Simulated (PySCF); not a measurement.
H$_{2}$S$_{2}$, charge +1, doublet, at a GFN2-xTB geometry (a state made from the parent by changing its charge; the spin is typed, not shown lowest). Base run: HF/def2-SV(P) (PySCF).

PySCF was given this input:
```python
from pyscf import gto, scf

mol = gto.Mole()
mol.atom = '''
    S    -0.80955851   -0.03765018    0.59460666
    S     0.80955851    0.03765018   -0.59460666
    H    -1.71863123   -0.08126760   -0.40514565
    H     1.71863123    0.08126760    0.40514566
'''
mol.basis = 'def2-sv(p)'
mol.charge = 1
mol.spin = 1
mol.verbose = 3
mol.build()

mf = scf.UHF(mol)
mf.kernel()
mf.analyze()
```

Each row names what was changed in the base input (with any setting that the change needs).

```json
[
 {"change": "base", "ΔE vs base (eV)": "0.00", "<S^2>": "0.765", "SCF cycles": "11"},
 {"change": "charge = 1; multiplicity = 4; reference = restricted open-shell", "ΔE vs base (eV)": "6.01", "<S^2>": "3.750", "SCF cycles": "10"},
 {"change": "charge = 0; multiplicity = 1", "ΔE vs base (eV)": "?", "<S^2>": "0.000", "SCF cycles": "8"},
 {"change": "charge = 1; multiplicity = 6", "ΔE vs base (eV)": "12.62", "<S^2>": "8.768", "SCF cycles": "12"},
 {"change": "charge = 2; multiplicity = 1", "ΔE vs base (eV)": "17.01", "<S^2>": "0.000", "SCF cycles": "8"},
 {"change": "charge = 2; multiplicity = 3", "ΔE vs base (eV)": "18.52", "<S^2>": "2.068", "SCF cycles": "12"},
 {"change": "charge = 3; multiplicity = 2", "ΔE vs base (eV)": "?", "<S^2>": "?", "SCF cycles": "12"},
 {"change": "reference = restricted open-shell", "ΔE vs base (eV)": "0.16", "<S^2>": "0.750", "SCF cycles": "8"},
 {"change": "charge = 1; multiplicity = 4", "ΔE vs base (eV)": "5.71", "<S^2>": "3.779", "SCF cycles": "12"},
 {"change": "charge = 2; multiplicity = 3; reference = restricted open-shell", "ΔE vs base (eV)": "?", "<S^2>": "2.000", "SCF cycles": "9"}
]
```

### Question
Fill in the missing entries.

### Answer

- charge = 0; multiplicity = 1, ΔE vs base (eV): -8.05
- charge = 3; multiplicity = 2, ΔE vs base (eV): 43.68
- charge = 3; multiplicity = 2, <S^2>: 0.812
- charge = 2; multiplicity = 3; reference = restricted open-shell, ΔE vs base (eV): 18.98

Open shells are given as the SCF converged; they aren't shown to be the lowest states, and a large step between rows can be another state.

All states are at the same geometry, so the differences are vertical. Another spin state of an ion may lie lower. Anions depend strongly on diffuse functions, and one that lies above the neutral species isn't bound at this level. A row whose <S^2> is well above S(S+1) is a mixture of spin states.
